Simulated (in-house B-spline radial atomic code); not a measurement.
Successive ionisation energies of astatine; each step leads to the configuration of the next row (after the last: [He] 2s2 2p1/2(2) 2p3/2(2)). Dirac energy differences include first-order Breit, QED and recoil terms. NIST's values go from ground level to ground level; the uncertainty of those that are theory runs from under 0.1 % in few-electron ions to several per cent in heavy many-electron ones. Computed with a radial B-spline atomic code at the basis-set limit: Dirac-Hartree-Fock, jj configuration that fills j = l - 1/2 first, finite nuclei.

A number in brackets counts the electrons of a j subshell.

| ion | configuration | ionisation energy (eV) | tabulated value (eV) | tabulated kind | computed minus tabulated (eV) | highest orbital | largest mean radius (bohr) |
| --- | --- | --- | --- | --- | --- | --- | --- |
| At68+ | [Ne] 3s2 3p1/2(2) 3p3/2(3) | 8178.9 | 8180 | tabulated theory | -1 | 3p3/2 | 0.1587 |
| At69+ | [Ne] 3s2 3p1/2(2) 3p3/2(2) | 8326.9 | 8330 | tabulated theory | -3 | 3p3/2 | 0.15803 |
| At70+ | [Ne] 3s2 3p1/2(2) 3p3/2(1) | 8475.9 | 8480 | tabulated theory | -4 | 3p3/2 | 0.15736 |
| At71+ | [Ne] 3s2 3p1/2(2) | 9326.3 | 9330 | tabulated theory | -4 | 3p1/2 | 0.15348 |
| At72+ | [Ne] 3s2 3p1/2(1) | 9497.2 | 9500 | tabulated theory | -3 | 3p1/2 | 0.15295 |
| At73+ | [Ne] 3s2 | 9833.4 | 9830 | tabulated theory | 3 | 3s1/2 | 0.15243 |
| At74+ | [Ne] 3s1 | 9993.9 | 9990 | tabulated theory | 4 | 3s1/2 | 0.15186 |
| At75+ | [He] 2s2 2p6 | 21213.5 | 21210 | tabulated theory | 3 | 2p3/2 | 0.062602 |
| At76+ | [He] 2s2 2p1/2(2) 2p3/2(3) | 21613.7 | 21600 | tabulated theory | 14 | 2p3/2 | 0.062376 |

Where is the largest jump?

From At74+ to At75+, by a factor of 2.12 (9993.9 to 21213 eV); the highest orbital goes from 3s1/2 to 2p3/2.

Run times: 10 timed runs behind this took 0.15 to 0.43 s of wall time each (median 0.22 s), on one thread (processor not recorded).
